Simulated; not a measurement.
Species: W2+. Configuration: [Xe] 4f14 5d4. Method: scalar-relativistic Kohn-Sham, exchange-only r2SCAN, spin-polarised, spherical densities, finite nucleus; open shells are filled with parallel spins first (spin-orbit coupling, left out, can overturn this in heavy ions); meta-GGA in the generalised Kohn-Sham scheme; Fermi nuclear charge, rms radius 5.3658 fm; computed with a radial shooting solver on a logarithmic mesh with Libxc functionals.

Normalised radial functions P(r) = r R(r), r in bohr:

r	5s down
0.001624	0.0921
0.002184	0.1125
0.002913	0.1343
0.003885	0.1566
0.005223	0.1767
0.006966	0.1885
0.009365	0.1850
0.01249	0.1564
0.01679	0.0913
0.0224	-0.0108
0.02988	-0.1395
0.04017	-0.2587
0.05357	-0.2925
0.07203	-0.1692
0.09607	0.1034
0.1281	0.3745
0.1723	0.3730
0.2298	-0.0283
0.3089	-0.5335
0.412	-0.5410
0.5495	0.0966
0.7388	0.8809
0.9854	1.1518
1.325	0.8529
1.767	0.4017
2.376	0.1117
3.169	0.0178
4.226	0.0014
5.682	0.0000

5s down: eigenvalue -94.440 eV, 4 radial nodes at r = 0.0218, 0.0871, 0.226, 0.531 bohr, <r> = 1.07 bohr, 90 % of the charge inside 1.53 bohr.

The calculation behind this took 0.17 s (wall time) on one thread (processor not recorded).
